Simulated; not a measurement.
The gradient vanishes at this geometry of diphosphane (point group C2v).

```xyz
6

P     -1.1413     0.0000     0.5141
P      1.1413     0.0001     0.5141
H     -1.3075     1.0256    -0.4506
H     -1.3074    -1.0258    -0.4505
H      1.3075    -1.0256    -0.4506
H      1.3074     1.0258    -0.4505
```
Charge 0, spin multiplicity 1.

Problem. Is this stationary point a minimum or a saddle point for B3LYP (VWN5)-D3(BJ)/def2-TZVP, restricted? Give the evidence from the Hessian.

Solution. First-order saddle, 280i cm⁻¹. Modes (cm⁻¹): 280i, 413, 663, 702, 777, 810, 1085, 1117, 2377, 2387, 2395, 2404. The lowest imaginary mode moves mainly H4, H3, H6, H5. Stepping along it and relaxing lowers the energy by 4.17 kcal/mol: the bonds are kept (that point against this one: P–P 2.23 against 2.28 Å; H–P–P–H torsions 16/78/173° against 0/94°), and the point group is then C2 (minimum). The finite-difference Hessian keeps the D3 coordination weights fixed.
